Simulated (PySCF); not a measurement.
C₂H₇FSi₂ (SMILES F[SiH2]/C=C/[SiH3]), singlet, at a GFN2-xTB geometry; PBE0/6-31G run with PySCF.

This input is right and runs as meant.

Here is a job for PySCF.
```python
from pyscf import gto, scf, dft

mol = gto.Mole()
mol.atom = '''
    Si    2.78829683   -0.02593205    0.13516085
    C     0.97804748   -0.50913762    0.32516765
    C    -0.06262537    0.19978673   -0.11127749
    Si   -1.86663289   -0.28360754    0.07881965
    F    -2.72460627    0.89126535   -0.61934547
    H     2.87936190    1.26568984   -0.54604998
    H     3.39542413    0.05980967    1.46646180
    H     3.47303392   -1.05963919   -0.64659413
    H     0.77547853   -1.44626272    0.83389859
    H     0.13866028    1.13722753   -0.62018322
    H    -2.22052043   -1.49019509   -0.65742283
    H    -2.31580946   -0.29835875    1.46493105
'''
mol.basis = '6-31g'
mol.verbose = 4
mol.build()

mf = dft.RKS(mol)
mf.xc = 'pbe0'
mf.kernel()
```

It converges to -758.66735 Eh.

Edit:
```diff
 mf = dft.RKS(mol)
-mf.xc = 'pbe0'
+mf.xc = '0.25*HF + 0.75*PBE + PBE'
 mf.kernel()
```

Task: Predict the outcome of the edited job.

Result: The text has no comma between exchange and correlation. The run ends without an error, but with the wrong result: -824.47995 Eh against -758.66735 Eh for the correct input (-65.81 Eh). Signs: functional in use 0.25*HF + 0.75*PBE + PBE in place of pbe0.

Edit:
```diff
 mf = dft.RKS(mol)
-mf.xc = 'pbe0'
+mf.xc = '0.25*HF + PBE, PBE'
 mf.kernel()
```

Task: What happens when this is run?

Result: The exchange weights add up to more than one. The run ends without an error, but with the wrong result: -774.56764 Eh against -758.66735 Eh for the correct input (-15.90 Eh). Signs: functional in use 0.25*HF + PBE, PBE in place of pbe0.
